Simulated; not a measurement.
All-electron atom: Cm75+ in [Ar] 3d3. All-electron calculation, non-relativistic Kohn-Sham, PBE, spin-polarised, spherical densities, point nucleus; open shells are filled with parallel spins first (spin-orbit coupling, left out, can overturn this in heavy ions); relativity is left out, which matters for an element this heavy. Program: a radial shooting solver on a logarithmic mesh with Libxc functionals.

Unscreened Slater integrals over Kohn-Sham orbitals (hartree). They are taken over the spin-up orbitals. Empty in this configuration: 4s.

integral,value
"F0(3d,3d)",7.2498
"F2(3d,3d)",3.7839
"F4(3d,3d)",2.4568
"F0(3d,3p)",6.5682
"F2(3d,3p)",3.1228
"G1(3d,3p)",3.1372
"G3(3d,3p)",2.1532
"F0(3d,3s)",6.3163
"G2(3d,3s)",2.1876
"F0(3d,2p)",9.0770
"F2(3d,2p)",2.9595
"G1(3d,2p)",2.8696
"G3(3d,2p)",1.6650
"F0(3d,4s)",3.9607
"G2(3d,4s)",0.35804
"F0(3p,3p)",6.1767
"F2(3p,3p)",3.1085
"F0(3p,3s)",5.9693
"G1(3p,3s)",3.7718
"F0(3p,2p)",8.1291
"F2(3p,2p)",2.1324
"G0(3p,2p)",0.82721
"G2(3p,2p)",0.92764
"F0(3p,4s)",3.8539
"G1(3p,4s)",0.41092
"F0(3s,3s)",5.8036
"F0(3s,2p)",7.6035
"G1(3s,2p)",0.79510
"F0(3s,4s)",3.8033
"G0(3s,4s)",0.31017
"F0(2p,2p)",16.520
"F2(2p,2p)",7.9412
"F0(2p,4s)",4.4129
"G1(2p,4s)",0.25724
"F0(4s,4s)",3.1357

Derived for the open shells (J is the average intra-shell exchange parameter used in DFT+U). 3d: Racah B = F2/49 - 5 F4/441 = 0.04937 hartree, C = 35 F4/441 = 0.1950 hartree, C/B = 3.95, F4/F2 = 0.649, J = (F2 + F4)/14 = 0.4458 hartree.

The run behind this took 0.11 s of wall time on one thread (processor not recorded).
